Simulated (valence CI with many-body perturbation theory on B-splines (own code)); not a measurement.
## E1 line list for Cn LXXX

Computed by configuration interaction combined with many-body perturbation theory (CI+MBPT): five valence electrons over a frozen Dirac-Fock core [Ar] 3d10, radial functions for each j: 9 s, 9 p, 8 d, 6 f, 3 g, 1 h, with the one-electron correlation potential Σ1, the two-electron term Σ2, the three-electron term Σ3, Breit, model QED; selected CI, second order for the rest (own B-spline code, finite nucleus).

No measured spectrum was set against this ion. As an estimate, large intervals hold to a few tenths of a per cent, small ones and those within an open d or f shell to about a per cent. Among the levels kept, up to 610 cm⁻¹ of a level comes from second order outside the variational space, and about a tenth of that is noise between levels of different J, which matters for small intervals. The start configuration was taken from a lighter ion of the sequence.

Lines 101 to 150 of 249 in falling wavelength, among levels below 1784.8 eV, chosen from the strongest by gf and those to the six lowest levels. Wavelengths and rates use the calculated energies. Electric multipoles are in the length gauge, E1 and E2 with the static RPA response of the core. Weak lines are less certain than strong ones. Lines between different terms over intervals too small for the method are left out, as are lines whose strength nearly cancels. Where a level lies close to another of its J and parity, the split of strength between their lines is uncertain. The highest levels of a list are the least certain.

Levels are named by their leading jj configuration (3d3/2^4 stands for four electrons in 3d with j = 3/2), which in mixed levels can hold well under half, so a name can repeat and another be missing. Letters in brackets count levels of one name in rising energy.

```tsv
λ vac (nm)	Upper	Lower	A (s⁻¹)	S (a.u.) with core polarisation	S without
2.722	(4s^2 4p1/2 4p3/2^2) J=3/2	(4s^2 4p1/2^2 4d5/2) J=5/2	8.01e+06	3.19e-07	3.49e-07
2.682	(4s 4p1/2^2 4p3/2 4d5/2) J=3/2 [a]	(4s 4p1/2^2 4p3/2^2) J=3/2	8.88e+11	3.38e-02	3.51e-02
2.673	(4s 4p1/2^2 4p3/2 4d5/2) J=3/2 [a]	(4s 4p1/2^2 4p3/2^2) J=1/2	2.11e+11	7.96e-03	8.25e-03
2.670	(4s^2 4p1/2 4p3/2^2) J=5/2	(4s^2 4p1/2^2 4d5/2) J=5/2	7.89e+08	4.45e-05	4.64e-05
2.648	(4s^2 4p1/2 4p3/2 4f5/2) J=5/2 [a]	(4s^2 4p1/2 4p3/2 4d3/2) J=5/2 [b]	9.45e+10	5.19e-03	5.39e-03
2.645	(4s^2 4p1/2 4d3/2 4d5/2) J=7/2 [a]	(4s^2 4p1/2 4p3/2 4d3/2) J=7/2	5.47e+11	4.00e-02	4.14e-02
2.636	(4s^2 4p1/2 4p3/2 4d5/2) J=3/2 [a]	(4s^2 4p1/2 4p3/2^2) J=5/2	1.60e+11	5.80e-03	6.03e-03
2.634	(4s^2 4p1/2 4p3/2 4d3/2) J=5/2 [b]	(4s^2 4p1/2^2 4f5/2) J=5/2	4.34e+07	2.35e-06	2.52e-06
2.627	(4s^2 4p1/2 4d3/2 4d5/2) J=5/2 [a]	(4s^2 4p1/2 4p3/2 4d3/2) J=7/2	7.02e+10	3.77e-03	3.92e-03
2.625	(4s^2 4p1/2 4d3/2 4d5/2) J=9/2	(4s^2 4p1/2 4p3/2 4d3/2) J=7/2	3.98e+11	3.56e-02	3.69e-02
2.620	(4s^2 4p1/2 4p3/2 4f5/2) J=5/2 [b]	(4s^2 4p1/2 4p3/2 4d3/2) J=5/2 [b]	5.36e+11	2.86e-02	2.96e-02
2.617	(4s^2 4p1/2 4p3/2 4d5/2) J=5/2 [a]	(4s^2 4p1/2 4p3/2^2) J=5/2	1.08e+12	5.74e-02	5.96e-02
2.609	(4s^2 4p1/2 4p3/2 4d3/2) J=3/2 [b]	(4s^2 4p1/2^2 4f5/2) J=5/2	4.14e+08	1.45e-05	1.51e-05
2.592	(4s^2 4p1/2 4d3/2 4d5/2) J=7/2 [a]	(4s^2 4p1/2 4p3/2 4d3/2) J=5/2 [a]	5.41e+11	3.72e-02	3.86e-02
2.588	(4s^2 4p1/2 4p3/2 4d5/2) J=3/2 [a]	(4s^2 4p1/2 4p3/2^2) J=3/2	1.39e+12	4.76e-02	4.94e-02
2.585	(4s^2 4p1/2 4d3/2 4d5/2) J=5/2 [a]	(4s^2 4p1/2 4p3/2 4d3/2) J=3/2 [a]	4.51e+11	2.31e-02	2.39e-02
2.583	(4s 4p1/2^2 4p3/2 4d5/2) J=5/2 [a]	(4s 4p1/2^2 4p3/2^2) J=5/2	1.50e+12	7.68e-02	7.97e-02
2.583	(4s^2 4p1/2 4p3/2 4f5/2) J=3/2 [b]	(4s^2 4p1/2 4p3/2 4d3/2) J=3/2 [b]	1.12e+12	3.82e-02	3.96e-02
2.578	(4s 4p1/2^2 4p3/2 4d5/2) J=1/2	(4s 4p1/2^2 4p3/2^2) J=3/2	1.89e+11	3.19e-03	3.31e-03
2.574	(4s^2 4p1/2 4d3/2 4d5/2) J=5/2 [a]	(4s^2 4p1/2 4p3/2 4d3/2) J=5/2 [a]	1.08e+12	5.47e-02	5.68e-02
2.570	(4s 4p1/2^2 4p3/2 4d5/2) J=1/2	(4s 4p1/2^2 4p3/2^2) J=1/2	2.27e+12	3.80e-02	3.94e-02
2.569	(4s^2 4p1/2 4p3/2 4d5/2) J=5/2 [a]	(4s^2 4p1/2 4p3/2^2) J=3/2	3.92e+11	1.97e-02	2.04e-02
2.568	(4s^2 4p1/2^2 4d5/2) J=5/2	(4s^2 4p1/2^2 4p3/2) J=3/2	2.16e+12	1.08e-01	1.12e-01
2.559	(4s 4p1/2^2 4p3/2 4d5/2) J=3/2 [b]	(4s 4p1/2^2 4p3/2^2) J=3/2	2.75e+11	9.10e-03	9.44e-03
2.559	(4s^2 4p1/2 4p3/2 4f5/2) J=1/2	(4s^2 4p1/2 4p3/2 4d3/2) J=1/2 [b]	1.10e+12	1.82e-02	1.89e-02
2.556	(4s^2 4p1/2 4p3/2 4d5/2) J=3/2 [b]	(4s^2 4p1/2 4p3/2^2) J=1/2	2.16e+12	7.11e-02	7.37e-02
2.554	(4s^2 4p1/2 4d3/2 4d5/2) J=3/2 [a]	(4s^2 4p1/2 4p3/2 4d3/2) J=1/2 [a]	5.21e+11	1.72e-02	1.78e-02
2.554	(4s^2 4p1/2 4d3/2 4d5/2) J=5/2 [b]	(4s^2 4p1/2 4p3/2 4d3/2) J=3/2 [b]	2.67e+12	1.31e-01	1.36e-01
2.554	(4s^2 4p1/2 4d3/2 4d5/2) J=3/2 [a]	(4s^2 4p1/2 4p3/2 4d3/2) J=3/2 [a]	1.45e+12	4.76e-02	4.94e-02
2.552	(4s^2 4p1/2 4p3/2 4f5/2) J=1/2	(4s^2 4p1/2 4p3/2 4d3/2) J=3/2 [b]	2.40e+11	3.94e-03	4.09e-03
2.552	(4s 4p1/2^2 4p3/2 4d5/2) J=3/2 [b]	(4s 4p1/2^2 4p3/2^2) J=1/2	1.80e+12	5.90e-02	6.12e-02
2.551	(4s^2 4p1/2 4d3/2 4d5/2) J=3/2 [b]	(4s^2 4p1/2 4p3/2 4d3/2) J=1/2 [b]	2.17e+12	7.12e-02	7.39e-02
2.547	(4s^2 4p1/2 4p3/2 4d5/2) J=1/2	(4s^2 4p1/2 4p3/2^2) J=1/2	2.63e+12	4.28e-02	4.45e-02
2.543	(4s^2 4p1/2 4d3/2 4d5/2) J=3/2 [a]	(4s^2 4p1/2 4p3/2 4d3/2) J=5/2 [a]	2.67e+11	8.67e-03	9.01e-03
2.540	(4s 4p1/2^2 4p3/2 4d5/2) J=7/2 [a]	(4s 4p1/2^2 4p3/2^2) J=5/2	2.07e+12	1.34e-01	1.39e-01
2.539	(4s^2 4p1/2 4d3/2 4d5/2) J=1/2	(4s^2 4p1/2 4p3/2 4d3/2) J=1/2 [a]	2.02e+12	3.26e-02	3.38e-02
2.539	(4s^2 4p1/2 4d3/2 4d5/2) J=1/2	(4s^2 4p1/2 4p3/2 4d3/2) J=3/2 [a]	5.49e+11	8.86e-03	9.20e-03
2.536	(4s 4p1/2^2 4p3/2 4d5/2) J=5/2 [b]	(4s 4p1/2^2 4p3/2^2) J=3/2	3.54e+12	1.71e-01	1.77e-01
2.535	(4s^2 4p1/2 4p3/2 4d5/2) J=5/2 [b]	(4s^2 4p1/2 4p3/2^2) J=5/2	6.63e+11	3.20e-02	3.33e-02
2.524	(4s 4p1/2^2 4p3/2 4d5/2) J=3/2 [a]	(4s 4p1/2^2 4p3/2^2) J=5/2	3.14e+11	9.99e-03	1.04e-02
2.522	(4s^2 4p1/2 4d3/2 4d5/2) J=3/2 [b]	(4s^2 4p1/2 4p3/2 4d3/2) J=5/2 [b]	8.64e+10	2.73e-03	2.84e-03
2.516	(4s^2 4p1/2 4p3/2 4d5/2) J=7/2 [b]	(4s^2 4p1/2 4p3/2^2) J=5/2	3.77e+12	2.37e-01	2.46e-01
2.492	(4s^2 4p1/2 4p3/2 4d5/2) J=3/2 [b]	(4s^2 4p1/2 4p3/2^2) J=5/2	2.77e+11	8.47e-03	8.80e-03
2.492	(4s^2 4p1/2 4p3/2 4f5/2) J=7/2 [b]	(4s^2 4p1/2 4p3/2 4d3/2) J=7/2	1.10e+11	6.75e-03	7.00e-03
2.490	(4s^2 4p1/2 4p3/2 4d5/2) J=5/2 [b]	(4s^2 4p1/2 4p3/2^2) J=3/2	3.77e+12	1.72e-01	1.79e-01
2.484	(4s 4p1/2^2 4p3/2 4d5/2) J=7/2 [b]	(4s 4p1/2^2 4p3/2^2) J=5/2	1.50e+12	9.09e-02	9.42e-02
2.476	(4s^2 4p1/2 4d3/2 4d5/2) J=7/2 [b]	(4s^2 4p1/2 4p3/2 4d3/2) J=5/2 [b]	3.72e+12	2.23e-01	2.32e-01
2.472	(4s^2 4p1/2^2 4f5/2) J=5/2	(4s^2 4p1/2^2 4d3/2) J=3/2	1.64e+12	7.32e-02	7.60e-02
2.465	(4s^2 4p1/2 4p3/2 4f5/2) J=5/2 [a]	(4s^2 4p1/2 4p3/2 4d3/2) J=3/2 [a]	2.13e+12	9.46e-02	9.81e-02
2.456	(4s^2 4p1/2 4p3/2 4f5/2) J=7/2 [a]	(4s^2 4p1/2 4p3/2 4d3/2) J=5/2 [a]	2.65e+12	1.55e-01	1.61e-01
```

Time and hardware: the run behind this needed 5.6 min of wall time on one thread of AMD EPYC 7R43 (Zen 3). The host was shared, so the time is rough.
